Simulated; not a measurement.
Reactions of C$_{2}$H$_{4}$BBr, SMILES `BC(=C)Br`.

Isolated molecules relaxed with PBE0-D4/def2-TZVP; ΔE leaves out vibrations. CCSD(T)/CBS adds triple-zeta CCSD(T) − MP2 to the extrapolated MP2 energy (def2 sets, frozen cores). This one scheme is used for every species. DFT in def2-TZVPP. For Br, Ge outer-core shells are correlated without core-valence functions, which leaves a few kJ/mol of doubt a bond. Scalar relativity is left out up to krypton. One conformer a species, not always the lowest.

```
                                                     reaction  CCSD(T)/CBS(def2) (eV)
          `BC(=C)Br` + `C[SiH](O)F` → `BO[SiH](C)F` + `C=CBr`                   -1.11
                      `BC(=C)Br` + `CCCO` → `BOCCC` + `C=CBr`                       ?
     `BC(=C)Br` + `[OH][GeH2][F]` → `B[O][GeH2][F]` + `C=CBr`                   -1.13
              `BC(=C)Br` + `B[SiH2]O` → `BO[SiH2]B` + `C=CBr`                       ?
`BC(=C)Br` + `F[SiH2]N[SiH3]` → `BN([SiH3])[SiH2]F` + `C=CBr`                   -0.93
                  `BC(=C)Br` + GeH₄ → `C=[C]([GeH3])Br` + BH₃                       ?
                       `BC(=C)Br` + CH₃OH → `C=C(Br)OC` + BH₃                    0.89
          `BC(=C)Br` + `[OH][GeH3]` → `BC(=C)[O][GeH3]` + HBr                    0.12
                        `BC(=C)Br` + `NCS` → `BNCS` + `C=CBr`                   -1.34
```

Fill in the missing values. (Estimate.)

The calculation gave: `BC(=C)Br` + `CCCO` → `BOCCC` + `C=CBr`: -1.27 eV; `BC(=C)Br` + `B[SiH2]O` → `BO[SiH2]B` + `C=CBr`: -1.16 eV; `BC(=C)Br` + GeH₄ → `C=[C]([GeH3])Br` + BH₃: +0.42 eV.

Largest T1 diagnostic: 0.013, for `BO[SiH2]B`.

Wall times of runs on species here (2 to 14 atoms): PBE0-D4/def2-TZVPP single point (22 runs), 0.4 to 4.1 s each on 2 to 4 threads; CCSD(T)/def2-TZVPP single point (22 runs), 0.85 s to 3.6 min each on 2 to 4 threads, plus one NVIDIA H100 GPU for 2 of the runs. They ran on various AMD EPYC, Arm Neoverse and Intel Xeon processors (where recorded). Some hosts and some GPUs were shared, and the program was a development build.
